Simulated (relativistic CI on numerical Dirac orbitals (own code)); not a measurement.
Radial Dirac CI calculation of Pu XXX.

Command:

```sh
python run_levels.py task.json out
```

Input:

```
atom Pu  Z=94  charge=29  electrons=65
nucleus A=244  rms_radius_fm=5.8948
hamiltonian dirac-coulomb  breit=on  qed=on  c_scale=1
orbitals kli  potential=per-configuration
slater_scale 0.5
correlation none
mixing on
grid step=0.0125 r_max=6.7
scf mixing=0.4 start=green max_iterations=150 tolerance=2e-08 node_fill=0.05
configurations
  [Kr] 4d10 4f14 5s2 5p3
end
```

Output:

```
SCF 1: [Kr] 4d10 4f14 5s2 5p3
 iter      energy (Ha)   residual   last orbital (Ha)
    1    -28826.332464   8.67e+00    -58.00728
    2    -29190.130491   4.30e+00    -44.78076
    3    -29293.863745   5.55e-01    -34.20525
    4    -29296.513488   4.05e-01    -34.50663
    5    -29297.351576   3.55e-02    -33.53637
    6    -29297.355192   4.74e-03    -33.48913
    7    -29297.356379   1.14e-03    -33.48275
    8    -29297.356563   6.53e-05    -33.48411
    9    -29297.356578   1.70e-05    -33.48420
   10    -29297.356576   2.92e-07    -33.48418
   11    -29297.356576   5.51e-08    -33.48418
   12    -29297.356576   2.17e-10    -33.48418
orbital energies (Ha): 4p3/2 -68.6403  4d3/2 -58.9794  4d5/2 -57.1742  4f5/2 -44.4994  4f7/2 -44.0075  5s -39.0296  5p1/2 -36.4553  5p3/2 -33.4842
configuration averages (Ha): Dirac-Coulomb, Breit, QED
  5p3                         -29297.356576   40.417094   28.735331
levels: no., configuration, term, J, E (cm-1), weight
   1 5p3                    2P*  3/2              0.0  0.49
   2 5p3                    4S*  3/2         623835.2  0.55
   3 5p3                    2D*  5/2         639325.5  1.00
   4 5p3                    2P*  1/2         658709.7  1.00
   5 5p3                    2P*  3/2        1287807.6  0.51
lowest total energy -29231.120199 Ha
end: converged
```

Against the reference input this run has: Slater scale 0.5. The reference run ends at -29231.110372 Ha with Breit and QED terms.
